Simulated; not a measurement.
Gas-phase electronic energies from the program, PBE0-D4/def2-TZVP geometries. CCSD(T)/CBS adds triple-zeta CCSD(T) − MP2 to the extrapolated MP2 energy (def2 sets, frozen cores). Functionals use def2-TZVPP. B3LYP here is the variant with VWN-RPA as its local correlation; programs differ in this. HSE06 is defined as in plane-wave codes. def2 core potentials past Kr. For Ge, In outer-core shells are correlated without core-valence functions, which leaves a few kJ/mol of doubt a bond. Scalar relativity is left out up to krypton. Each species was taken in one conformer, which may not be the lowest.

Reaction (redistribution): `C[O][Ge]([SH])([Cl])[Cl]` + `[CH3][In]([F])[Cl]` → `[SH][Ge]([Cl])([Cl])[Cl]` + `C[O][In]([CH3])[F]`

```csv
level,ΔE (kJ/mol)
r2SCAN-D4,65.9
B3LYP-D4,64.2
PBE-QIDH,69.0
r2SCAN0,70.0
HSE06,64.7
BHLYP,72.0
CCSD/def2-TZVPP,70.5
CCSD(T)/def2-TZVPP,68.4
```

**Question.** What does CCSD(T)/CBS give? (An estimate is asked.)

**Answer.** Computed: +64.5 kJ/mol. The listed levels differ from it by 1.4, -0.3, 4.5, 5.5, 0.2, 7.5, 6.0, 3.9 kJ/mol.

Largest T1 diagnostic among the species: 0.016.

From PBE to PBE0 (25 % exact exchange), in def2-TZVPP and without D4, ΔE moves by +7.7 kJ/mol. Leaving LDA and LC-ωPBE aside and taking each functional with its dispersion term where it has one, the values, not all of them listed here, spread over 14.6 kJ/mol, from revPBE-D4 to BHLYP-D4. At CCSD(T), def2-SVP lies +9.7 kJ/mol from the extrapolated value and def2-TZVPP +3.9 kJ/mol.

CCSD(T)/CBS has its own doubt, a few kJ/mol and more with outer-core shells, so smaller differences from it don't rank the levels.

Wall times of runs on species here (6 to 11 atoms): revPBE-D4/def2-TZVPP single point (4 runs), 1.6 to 8 s each on 2 to 4 threads; PBE0-D4/def2-TZVPP single point (4 runs), 2.3 to 15 s each on 2 to 4 threads; B3LYP-D4/def2-TZVPP single point (4 runs), 3.3 to 23 s each on 2 to 4 threads; PBE0-D4/def2-TZVP vibrational analysis (3 runs), 81 s to 2.9 min each on 4 threads. They ran on Arm Neoverse V1 or Arm Neoverse V2 (where recorded). Some hosts were shared, and the program was a development build.
